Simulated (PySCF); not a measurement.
CH4Cl2OSi, SMILES [Si](C)(Cl)(Cl)O.

Geometry optimised at PBE-D3(BJ)/def2-SVP. One conformer was computed; it need not be the lowest.

Two levels are set side by side: TDA-PBE/def2-SVPD (PySCF) and TDA-CAM-B3LYP/def2-SVPD (PySCF). Vertical, same geometry. The lowest singlet is HOMO→LUMO 98 % with PBE and HOMO→LUMO 71 % with the other functional; states are paired by order. Differences are taken from unrounded values.

```tsv
quantity	TDA-CAM-B3LYP	TDA-PBE	TDA-PBE minus TDA-CAM-B3LYP
lowest singlet excitation (eV)	7.85	6.76	-1.09
lowest triplet excitation (TDA) (eV)	7.42	6.55	-0.87
first bright state (f over 0.05) (eV)	8.25	7.12	-1.13
its oscillator strength	0.15	0.09	-0.06
```

Functionals without exact exchange tend to place singlet excitations lower, as here. Differences between two approximate levels are no errors against the true value.

Rough cost on one machine, each run with all the roots and properties that it gave: TDA-CAM-B3LYP against TDA-PBE about 4 times.
